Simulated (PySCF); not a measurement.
**Electronic structure of [Ni(NCSe)4]2-**

[Ni(NCSe)4]2-: Ni(II) (d8), charge -2. The structure is a PBE0-D3(BJ)/def2-SVP, IEF-PCM water geometry optimised for multiplicity 3; coordination tetrahedral, point group C1, metal–donor distances 1.95–1.97 Å.

```
13

Ni    0.000    0.000    0.000
N     1.372    0.890    1.059
C     2.215    1.421    1.686
Se    3.476    2.228    2.611
N     1.131   -1.133   -1.120
C     1.653   -1.886   -1.859
Se    2.467   -3.025   -2.941
N    -1.159   -1.264    0.947
C    -1.870   -2.117    1.319
Se   -2.902   -3.420    1.942
N    -1.217    0.832   -1.309
C    -1.987    1.065   -2.172
Se   -3.123    1.470   -3.462
```

Method (PySCF 2.14, density fitting): CASSCF(8,5) with orbitals averaged over all microstates of the shell, strongly contracted NEVPT2 on the averaged canonical orbitals; basis x2c-TZVPall on the metal, x2c-SVPall elsewhere; spin-free X2C; IEF-PCM water; spin-orbit coupling by state interaction with the mean-field operator over all roots.

## Spin-free states

```csv
2S+1,deg.,cubic parent,free-ion term,CASSCF / cm⁻¹,NEVPT2 / cm⁻¹,f(ED),occupations
3,1,3T1 0.98,3F 0.99,0,0,–,1.9 2.0 1.9 1.1 1.1
3,1,3T1 0.95,3F 1.00,1615,2150,2.6e-05,2.0 1.9 1.1 1.8 1.2
3,1,3T1 0.97,3F 0.99,2928,3807,2.5e-05,1.9 1.7 1.3 1.3 1.8
3,1,3T2 0.98,3F 1.00,3847,5067,3.3e-05,1.1 1.9 2.0 1.9 1.1
3,1,3T2 0.95,3F 1.00,4712,6162,1.7e-05,1.4 1.6 1.9 1.2 1.9
3,1,3T2 0.97,3F 1.00,5709,7495,1.4e-05,1.9 1.1 1.1 1.9 2.0
3,1,3A2 0.99,3F 0.99,8131,10584,2.6e-05,1.1 1.0 2.0 2.0 2.0
1,1,1T2 0.97,1D 0.91,17126,15127,–,2.0 1.8 1.8 1.3 1.1
1,1,1E 0.59,1D 0.85,17221,15213,–,1.8 1.9 1.9 1.2 1.1
1,1,1T2 0.85,1D 0.92,18572,17134,–,1.8 1.8 1.3 1.7 1.3
1,1,1T2 0.59,1D 0.95,19136,17948,–,1.6 1.8 1.5 1.6 1.5
1,1,1E 0.84,1D 0.90,19991,18934,–,1.7 1.7 1.3 1.4 1.9
3,1,3T1 1.00,3P 0.99,21944,19986,8.9e-05,1.9 1.3 1.8 1.8 1.3
3,1,3T1 1.00,3P 0.99,22534,20748,5.1e-05,1.6 1.6 1.6 1.4 1.8
3,1,3T1 1.00,3P 0.99,23741,22185,8.1e-05,1.2 1.9 1.4 1.7 1.9
```

Only the lowest 15 spin-free levels are listed. Energies are counted from the ground state at NEVPT2 level. Weights follow the labels. f(ED) is the electric-dipole oscillator strength from the ground state at the fixed geometry, without vibronic coupling; occupations, where given, run over the ligand-field orbitals from the lowest.

## Ligand-field fit

```tsv
cm⁻¹	CASSCF
10Dq	3956
B	1243
B, free ion	1318
C	4638
C, free ion	4863
rms of the fit	76
```

| orbital | CASSCF / cm⁻¹ | metal share | main function |
| --- | --- | --- | --- |
| 1 | 0 | 0.98 | z2 0.53 |
| 2 | 523 | 0.98 | x2-y2 0.53 |
| 3 | 2865 | 0.96 | yz 0.86 |
| 4 | 4390 | 0.95 | xy 0.80 |
| 5 | 5399 | 0.94 | xz 0.89 |

Angular-overlap fit (CASSCF, isotropic π): NCSe eσ = 4061, eπ = 810 cm⁻¹ (rms 72).

ζ = 643 cm⁻¹, against 660 for the free ion.

## Spin-orbit levels

```json
{"E / cm⁻¹": "0.0", "deg.": "1", "make-up": "0.92 3T1 + 0.05 3T1"}
{"E / cm⁻¹": "40.1", "deg.": "1", "make-up": "0.93 3T1 + 0.05 3T1"}
{"E / cm⁻¹": "94.0", "deg.": "1", "make-up": "0.97 3T1"}
{"E / cm⁻¹": "2184.7", "deg.": "1", "make-up": "0.94 3T1"}
{"E / cm⁻¹": "2368.9", "deg.": "1", "make-up": "0.90 3T1 + 0.05 3T1 + 0.03 3T2"}
{"E / cm⁻¹": "2446.9", "deg.": "1", "make-up": "0.92 3T1 + 0.06 3T1"}
{"E / cm⁻¹": "3800.5", "deg.": "1", "make-up": "0.87 3T1 + 0.04 3T2 + 0.03 3T2"}
{"E / cm⁻¹": "3849.7", "deg.": "1", "make-up": "0.87 3T1 + 0.07 3T2"}
{"E / cm⁻¹": "4020.0", "deg.": "1", "make-up": "0.92 3T1"}
{"E / cm⁻¹": "5311.5", "deg.": "1", "make-up": "0.96 3T2"}
{"E / cm⁻¹": "5357.5", "deg.": "1", "make-up": "0.87 3T2 + 0.06 3T1 + 0.04 3T2"}
{"E / cm⁻¹": "5509.6", "deg.": "1", "make-up": "0.84 3T2 + 0.06 3T1 + 0.05 3T2"}
{"E / cm⁻¹": "6397.5", "deg.": "1", "make-up": "0.94 3T2"}
{"E / cm⁻¹": "6475.2", "deg.": "1", "make-up": "0.89 3T2 + 0.05 3T1 + 0.03 3T2"}
{"E / cm⁻¹": "6628.0", "deg.": "1", "make-up": "0.91 3T2 + 0.04 3T2"}
{"E / cm⁻¹": "7695.2", "deg.": "1", "make-up": "0.95 3T2 + 0.03 3A2"}
{"E / cm⁻¹": "7734.4", "deg.": "1", "make-up": "0.93 3T2 + 0.03 3A2"}
{"E / cm⁻¹": "7912.8", "deg.": "1", "make-up": "0.96 3T2"}
{"E / cm⁻¹": "10948.6", "deg.": "1", "make-up": "0.95 3A2"}
{"E / cm⁻¹": "10991.4", "deg.": "1", "make-up": "0.95 3A2"}
{"E / cm⁻¹": "11001.5", "deg.": "1", "make-up": "0.94 3A2 + 0.03 3T2"}
{"E / cm⁻¹": "15412.2", "deg.": "1", "make-up": "0.84 1T2 + 0.11 1E"}
{"E / cm⁻¹": "15466.1", "deg.": "1", "make-up": "0.85 1E + 0.11 1T2"}
{"E / cm⁻¹": "17274.7", "deg.": "1", "make-up": "0.93 1T2 + 0.04 3T1"}
```

Only the lowest levels are listed: 24 of 45 states.

## Magnetism

The ground multiplet can be fitted only roughly by a spin Hamiltonian with S = 1, g = 2.252, 2.486, 2.821, D = -73.97 cm⁻¹, E/|D| = 0.27 (spin-orbit part alone); the lowest levels hold 94 % of the spin-free ground state. μeff is 3.75 μB at 300 K and 1.92 μB at 10 K; the spin-only value is 2.83 μB.

```csv
T / K,χT / cm³ K mol⁻¹,μeff / μB,"χT along axes a, b, c"
2,0.093,0.86,0.00 0.07 0.21
5,0.232,1.36,0.00 0.17 0.52
10,0.461,1.92,0.01 0.35 1.03
20,0.857,2.62,0.06 0.66 1.86
30,1.127,3.00,0.18 0.89 2.31
50,1.409,3.36,0.46 1.18 2.59
75,1.551,3.52,0.70 1.35 2.60
100,1.614,3.59,0.85 1.44 2.55
150,1.673,3.66,1.02 1.53 2.46
200,1.706,3.69,1.12 1.58 2.42
250,1.732,3.72,1.18 1.62 2.40
300,1.757,3.75,1.23 1.65 2.39
```

Axes in the frame of the coordinates: a = (0.93, 0.19, 0.31); b = (-0.13, -0.63, 0.77); c = (0.34, -0.75, -0.56).

Powder magnetisation at 2 K: 0.04 μB at 0.5 T, 0.08 μB at 1 T, 0.17 μB at 2 T, 0.25 μB at 3 T, 0.40 μB at 5 T, 0.55 μB at 7 T.

NEVPT2 lifts 3T2-like from 3847 to 5067 cm⁻¹; on the d shell alone such lifts tend to overshoot. The geometry optimisation stopped short of its thresholds.

The job took 94 s on one thread of Arm Neoverse V2 (shared host), with 288 basis functions and a peak of 1.7 GiB, launched as `OMP_NUM_THREADS=1 python lf_run.py task.json out`.
